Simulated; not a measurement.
Q: These are the eigenvalues of the occupied orbitals of an atom or ion with whole-number occupations (eV). All-electron calculation, scalar-relativistic Kohn-Sham, LDA (Slater exchange, VWN5 correlation), spin-polarised, spherical densities, finite nucleus; Fermi nuclear charge, rms radius of each element as measured or else 0.836 A^(1/3) + 0.57 fm. Program: a radial shooting solver on a logarithmic mesh with Libxc functionals.

1s up: -114656.7
1s down: -114649.7
2s up: -27069.31
2s down: -27062.60
2p up: -23967.19
2p down: -23960.95
3s up: -11165.47

Which element is it, and in what charge state? The configuration may be excited. Open shells, if any, are filled with parallel spins first.

A: Z = 89, actinium, charge +78: Ac78+ in [Ne] 3s1. The list shows which subshells hold electrons but not how many an open one holds; the 1s level, -4213.6 hartree, gives Z - s = 91.8 by -(Z - s)^2/2, which with screening and relativity narrows Z to a few neighbours, and the depths of the outer levels then fix element, charge and occupations together.

Timing: the run behind this needed 0.08 s (wall time) on one thread (processor not recorded).
